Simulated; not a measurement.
Input (wB97M-V/def2-TZVPD):

Input:
```yaml
crystal:
  periodic: [false, false, false]
  atoms:
    - {symbol: Ba, position_ang: [0.00000000, 0.00000000, 0.00000000]}
    - {symbol: F, position_ang: [-0.00000000, -0.00000000, -2.23093736]}
    - {symbol: F, position_ang: [0.00000000, 0.00000000, 2.23093736]}
basis:
  gaussian:
    orbitals: def2-TZVPD
hamiltonian:
  xc: {name: wB97M-V}
total_charge: 1
magnetization: {spin_polarized: true, initial_magnetization: 1}
output: {forces: true}
```

Output:

```
Functional definition: wB97M-V
integrals: 0.06 GiB planned
681 factors; their error is unknown
integrals: 0.09 GiB planned
188 factors; integrals over basis functions are off by at most 3.6e-5 eV
mean field: 0.72 GiB planned
mean field evaluation 1: about -6105.9037 eV, gradient 6.9e1 eV
mean field evaluation 2: about -6093.6950 eV, gradient 9.6e1 eV
mean field evaluation 4: about -6120.2793 eV, gradient 1.0e0 eV
mean field evaluation 8: about -6120.3009 eV, gradient 8.3e-2 eV
mean field evaluation 16: about -6120.3010 eV, gradient 7.3e-5 eV
mean field -6120.30098595 eV, -224.9169127448 hartree, gradient 4.4e-5 eV, S^2 0.763572; 2 other end points of the search recorded, 0 dependent functions left out
the calculation of the forces begins
reference -6120.30105484 eV, -224.9169152763 hartree; 14, 13 occupied and 106, 107 virtual orbitals, 681 factors
Total energy: -6120.30105484 eV, -224.9169152763 hartree
Atom 0 at     0.000000     0.000000     0.000000 Å, force     0.000000     0.000000    -0.000000 eV/Å
Atom 1 at    -0.000000    -0.000000    -2.230937 Å, force    -0.000000     0.000000     0.383283 eV/Å
Atom 2 at     0.000000     0.000000     2.230937 Å, force     0.000000     0.000000    -0.383283 eV/Å
Dipole moment:    -0.000000    -0.000000    -0.000000 e Å
```
